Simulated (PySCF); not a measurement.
A mixed set of molecules. Computed, not measured: PySCF, TDDFT CAM-B3LYP/def2-SVPD, vertical, gas phase, core orbitals frozen in the response. Geometries: PBE0-D3(BJ)/def2-SVP; one conformer of each isolated species. Triplets are in the Tamm–Dancoff approximation. Atoms past krypton carry core potentials; spin–orbit coupling is left out. Ions are computed without counter-ions or solvent.

Task: Rank by computed lowest singlet excitation energy, highest first.
A. `C=[CH][GeH2][O][SiH2]C`
B. `C1CC=CS[C@H]1CC`
C. `[SiH3]Oc1ccoc1`
D. `CCC(=O)CC(C)=O`
E. `CC(C)[AsH]CC[AsH2]`
F. `N#C[B-](C#N)(C#N)C#N`
G. `[SiH3][O][GeH]([GeH3])[GeH3]`
H. `[O+]#[C-]->[W]1(<-[C-]#[O+])(<-[C-]#[O+])(<-[C-]#[O+])(<-[C-]#[O+])<-[CH]#[CH]->1`

Result: F (7.44 eV), A (6.31 eV), E (6.06 eV), C (5.90 eV), G (5.72 eV), B (5.25 eV), D (4.31 eV), H (2.84 eV).

```csv
SMILES,S1 (eV),LUMO (eV),α (au),HOMO (eV),gap (eV),S1 mainly
N#C[B-](C#N)(C#N)C#N,7.44,4.36,76.3,-7.51,11.87,H-1→L+1/L+2 (≥22%)
C=[CH][GeH2][O][SiH2]C,6.31,0.29,95.0,-9.41,9.70,H→L (50%)
CC(C)[AsH]CC[AsH2],6.06,0.85,127.2,-7.99,8.84,H→L (70%)
[SiH3]Oc1ccoc1,5.90,0.96,77.2,-7.66,8.62,H→L (80%)
[SiH3][O][GeH]([GeH3])[GeH3],5.72,0.24,130.5,-8.70,8.94,H→L (87%)
CC[C@H]1CCC=CS1,5.25,1.16,102.0,-7.14,8.30,H→L (56%)
CCC(=O)CC(C)=O,4.31,-0.19,77.5,-8.93,8.74,H→L (78%)
[O+]#[C-]->[W]1(<-[C-]#[O+])(<-[C-]#[O+])(<-[C-]#[O+])(<-[C-]#[O+])<-[CH]#[CH]->1,2.84,-0.86,150.3,-7.28,6.42,H→L (98%)
```

H and L stand for HOMO and LUMO. A slash joins orbitals within 0.01 eV of each other, whose weights are summed (≥ marks a lower bound).

- `N#C[B-](C#N)(C#N)C#N`: Löwdin shares by element: HOMO (one of a set within 0.03 eV) nitrogen 44% or more, carbon 34% or more (atoms not listed hold the other 21%); LUMO boron 56%, carbon 22% or more (atoms not listed hold the other 21%).
- `C=[CH][GeH2][O][SiH2]C`: Löwdin shares by element: HOMO oxygen 32%, carbon 26% or more, silicon 10% (atoms not listed hold the other 31%); LUMO carbon 58% or more, germanium 14%, oxygen 5% (atoms not listed hold the other 23%).
- `CC(C)[AsH]CC[AsH2]`: Löwdin shares by element: HOMO arsenic 60%, carbon 20% or more (atoms not listed hold the other 19%); LUMO arsenic 34%, carbon 22% or more (atoms not listed hold the other 44%).
- `[SiH3]Oc1ccoc1`: Löwdin shares by element: HOMO carbon 66% or more, oxygen 13% or more (atoms not listed hold the other 21%); LUMO silicon 37%, hydrogen 26% or more, oxygen 13% or more (atoms not listed hold the other 24%).
- `[SiH3][O][GeH]([GeH3])[GeH3]`: Löwdin shares by element: HOMO germanium 61%, oxygen 18% (atoms not listed hold the other 22%); LUMO germanium 54%, oxygen 9% (atoms not listed hold the other 38%).
- `CC[C@H]1CCC=CS1`: Löwdin shares by element: HOMO sulfur 45%, carbon 42% or more; LUMO carbon 38% or more, sulfur 12% (atoms not listed hold the other 50%).
- `CCC(=O)CC(C)=O`: Löwdin shares by element: HOMO oxygen 60%, carbon 20% or more (atoms not listed hold the other 21%); LUMO carbon 38% or more, oxygen 36% (atoms not listed hold the other 26%).
- `[O+]#[C-]->[W]1(<-[C-]#[O+])(<-[C-]#[O+])(<-[C-]#[O+])(<-[C-]#[O+])<-[CH]#[CH]->1`: for S1 the Löwdin share of tungsten is 44% in HOMO and at most 10% in LUMO.

Time and hardware: 8 timed runs behind this (TDDFT CAM-B3LYP/def2-SVPD; inputs of 9 to 21 atoms) took 50 s to 23 min of wall time each (median 2.8 min), on one thread of AMD EPYC or Intel Xeon at 2.5 GHz (where recorded). Some hosts were shared with other jobs, which can slow a run.
